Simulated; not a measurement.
Program: an electronic-structure code. Geometries: PBE0-D4/def2-TZVP. ΔE: electronic, gas phase. CBS: MP2 limit from def2 TZ/QZ plus the TZ coupled-cluster correction, frozen cores. Double bonds are as drawn, so ΔE can hold a change between cis and trans. DFT in def2-TZVPP. Each species was taken in one conformer, which may not be the lowest.

`C=NB(F)[SiH3]` + `F/C=C\CF` → `C=NB(F)F` + `FC/C=C/[SiH3]`  (formal exchange of groups at a B–Si bond)

```csv
level,ΔE (kcal/mol),difference from CCSD(T)/CBS
PBE-D4,-47.0,8.1
PBE0-D4,-50.7,4.4
PBE,-46.7,8.4
r2SCAN,-51.7,3.4
PBE0,-50.4,4.7
SCS-MP2/def2-TZVPP,-56.9,-1.8
CCSD(T)/def2-TZVPP,-55.0,0.1
HF/def2-QZVPP,-59.6,-4.5
SCS-MP2/def2-QZVPP,-57.1,-2.0
CCSD/CBS(def2),-56.0,-0.9
CCSD(T)/CBS,-55.1,0
```

Largest T1 diagnostic among the species: 0.015.

From PBE to PBE0 (25 % exact exchange), in def2-TZVPP and without D4, ΔE moves by −3.8 kcal/mol. In def2-TZVPP, CCSD(T) changes the Hartree–Fock value by +4.4 kcal/mol (the triples alone add +0.9 kcal/mol) and MP2 changes it by +1.7 kcal/mol.

CCSD(T)/CBS has its own doubt, a few kJ/mol and more with outer-core shells, so smaller differences from it don't rank the levels.

Wall-clock times of runs on species here (7 to 12 atoms): PBE-D4/def2-TZVPP single point (4 runs), 1.9 to 3.6 s each; PBE0-D4/def2-TZVP vibrational analysis (3 runs), 74 s to 3.1 min each. They ran on 2 to 4 threads of Arm Neoverse V1 or Arm Neoverse V2 (where recorded). Some hosts were shared, so the times are rough. The program was a development build.
